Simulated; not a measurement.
Consider the formal exchange of groups at a C–Al bond: `[CH3][AlH][CH]=N` + `FBCF` → `CC(F)BF` + `N=[CH][AlH2]`.

Calculated with an electronic-structure code (gas phase, PBE0-D4/def2-TZVP geometries, no zero-point term in ΔE). CCSD(T)/CBS adds triple-zeta CCSD(T) − MP2 to the extrapolated MP2 energy (def2 sets, frozen cores). DFT in def2-TZVPP. B3LYP here is the variant with VWN-RPA as its local correlation; programs differ in this. One conformer a species, not always the lowest.

Question: Is it downhill or uphill in electronic energy at CCSD(T)/CBS, and by how much? (Estimate.)

Answer: Computed: Uphill: ΔE = +35.8 kJ/mol.

Question: What do these levels give: PBE-D4, PBE0-D4, B3LYP-D4, ωB97M-V, PBE, r2SCAN, B3LYP, CCSD/def2-TZVPP, CCSD(T)/def2-TZVPP, MP2/def2-QZVPP, SCS-MP2/def2-QZVPP, MP2/CBS(def2)? (Estimate.)

Answer: the program gave: PBE-D4 39.9, PBE0-D4 38.3, B3LYP-D4 37.7, ωB97M-V 37.0, PBE 40.4, r2SCAN 40.3, B3LYP 38.5, CCSD/def2-TZVPP 33.8, CCSD(T)/def2-TZVPP 34.4, MP2/def2-QZVPP 38.1, SCS-MP2/def2-QZVPP 34.6, MP2/CBS(def2) 38.5 kJ/mol.

Largest T1 diagnostic among the species: 0.012.

In def2-TZVPP, CCSD(T) changes the Hartree–Fock value by +6.5 kJ/mol (the triples alone add +0.6 kJ/mol) and MP2 changes it by +9.2 kJ/mol.

Wall-clock times of runs on species here (7 to 10 atoms): PBE-D4/def2-TZVPP single point (4 runs), 1.4 to 2.6 s each on 2 to 4 threads; PBE0-D4/def2-TZVP vibrational analysis (3 runs), 42 s to 2 min each on 2 threads. They ran on Arm Neoverse V1 or Arm Neoverse V2. The hosts were shared, so the times are rough. The program was a development build.
